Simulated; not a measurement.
Question: All-electron atom: Bh IV in [Rn] 5f14 6d4 (the NIST ground configuration). Calculated with a radial shooting solver on a logarithmic mesh with Libxc functionals: Dirac Kohn-Sham, Slater X-alpha with alpha = 0.669, spin-unpolarised, spherical densities, point nucleus; open shells fill j = l - 1/2 first.

Spin-orbit splittings of the eigenvalues, e(l+1/2) - e(l-1/2), with zeta = 2 splitting/(2l+1) and mean radii in bohr:

shell  occ.  splitting (eV)  zeta (eV)  <r> j=l-1/2  <r> j=l+1/2
2p        6            8412       5608      0.03452      0.04707
3p        6            2013       1342       0.1074       0.1298
3d       10           362.1      144.8       0.1109       0.1171
4p        6           563.1      375.4       0.2445       0.2862
4d       10               ?          ?       0.2782       0.2896
4f       14           27.33      7.808       0.2697       0.2750
5p        6           155.7      103.8       0.5072       0.5921
5d       10           22.42      8.970       0.6345       0.6616
5f       14           4.091      1.169       0.8220       0.8442
6p        6           28.03      18.69        1.144        1.393
6d        4           2.074     0.8296        1.872        1.978

Estimate the 4d splitting.

Answer: 94.78 eV (zeta = 37.91 eV).

The run behind this took 0.25 s on one thread (processor not recorded).
